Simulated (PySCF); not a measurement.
Calculation: TPSSh-D3(BJ)/def2-TZVP // BP86-D3(BJ)/def2-SVP (PySCF). Isolated molecules, 0 K electronic values unless said otherwise. 

Reference species: [Ir(NH3)6]3+ (charge +3, multiplicity 1).

```
Property                                                        Value
------------------------------------------------------------  -------
coordination number                                                 6
charge on the central atom (Mulliken)                          0.66 e
mean distance from the central atom to its bonded neighbours  2.147 Å
```

Changed species: [Sc(NH3)6]3+ (M = Sc, multiplicity 1; the reference has M = Ir, multiplicity 1).

Problem. Give the shifts of the coordination number, charge on the central atom (Mulliken) and mean distance from the central atom to its bonded neighbours.

Solution. the coordination number is nearly the same; the charge on the central atom (Mulliken) goes up by 0.26 e, to 0.92 e; the mean distance from the central atom to its bonded neighbours increases by 0.164 Å, to 2.311 Å.
